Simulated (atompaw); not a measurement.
PBE PAW (atompaw) dataset for Au (Z = 79), non-relativistic all-electron reference.

- Element: Au
- Generator: atompaw 4.2.0.5
- Type: PAW
- Functional: PBE
- Relativity: non-relativistic
- Frozen core: [Kr] 4d10 4f14
- Valence charge: 19
- Reference configuration: 5s2 5p6 5d10 6s1 6p0
- Partial waves: 5s (bound): rc 1.90 bohr; 6s (bound): rc 1.90 bohr; 5p (bound): rc 1.50 bohr; 6p (bound, empty): rc 1.90 bohr; 5d (bound): rc 1.90 bohr; 5d channel at -0.3 Ry: rc 0.65 bohr
- Local potential: troulliermartins scheme with l = 3 at -0.5 Ry, radius 1.70 bohr
- Core correction: smooth core density matched at 1.40 bohr
- Augmentation charge: besselshape compensation charge, radius 1.40 bohr; PAW radius 1.90 bohr; waves and projectors: custom rrkj vanderbiltortho

Problem. Is a potential produced?

Solution. No. atompaw 4.2.0.5 stopped with "atompaw: The overlap operator has at least one negative eigenvalue!": the overlap operator built from these waves and projectors is not positive definite.

Timing: the atompaw run behind this lasted 0.56 s of wall time on one thread (processor not recorded).
